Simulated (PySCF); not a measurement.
Bonds (- single, = double, # triple, : aromatic): Si1-O2, O2-Si3, Si3-O4, O4-C5, C5-C6, C6-C7, C7-O8, O8-Si3. Si1 carries H9, H10, H11; Si3 carries H12; C5 carries H13, H14; C6 carries H15, H16; C7 carries H17, H18. H13, H15, H17 are cis to O2 on the ring; H14, H16, H18 are trans to O2 on the ring.

PySCF 2.14 calculation with shieldings: GIAO PBE0/pcSseg-1 and coordinates at the GFN2-xTB level; isolated molecule, rapidly exchanging positions averaged, no relativistic terms, a single conformation.

Question: List the cross peaks expected in HSQC, COSY and HMBC spectra.

Answer: 

HSQC (one-bond C–H):
```
            δH            δC
4.60 (H14/H18)  68.6 (C5/C7)
4.41 (H13/H17)  68.6 (C5/C7)
    2.01 (H16)     35.5 (C6)
    1.39 (H15)     35.5 (C6)
```

COSY cross peaks (H two or three bonds apart, from the bond graph; peaks can be absent where the dihedral angle is near 90°):
```
            δH              δH
4.60 (H14/H18)  4.41 (H13/H17)
4.60 (H14/H18)      2.01 (H16)
4.60 (H14/H18)      1.39 (H15)
4.41 (H13/H17)      2.01 (H16)
4.41 (H13/H17)      1.39 (H15)
    2.01 (H16)      1.39 (H15)
```

HMBC (two and three bonds, from the bond graph):
```
            δH                       δC
4.60 (H14/H18)  68.6 (C5/C7), 35.5 (C6)
4.41 (H13/H17)  68.6 (C5/C7), 35.5 (C6)
    4.38 (H12)             68.6 (C5/C7)
    2.01 (H16)             68.6 (C5/C7)
    1.39 (H15)             68.6 (C5/C7)
```

Scale: TMS for $^{1}$H (σref 31.72) and $^{13}$C (σref 186.93) (reference shieldings calculated alike).

Shifts are as computed. Against solution values, carbons near 30 ppm lie about +3 ppm off and those near 130 ppm about +5 ppm. Of 1211 compounds with measured shifts, 218 miss one by over three times the rms of a fit or turn the order of signals round; such compounds aren't used in these exercises.

Cost: the PBE0/pcSseg-1 NMR shielding run behind this (18 atoms in its input) took 69 s of wall time on one thread of Arm Neoverse N1, with a peak memory of 0.9 GiB. The host was shared with other jobs.
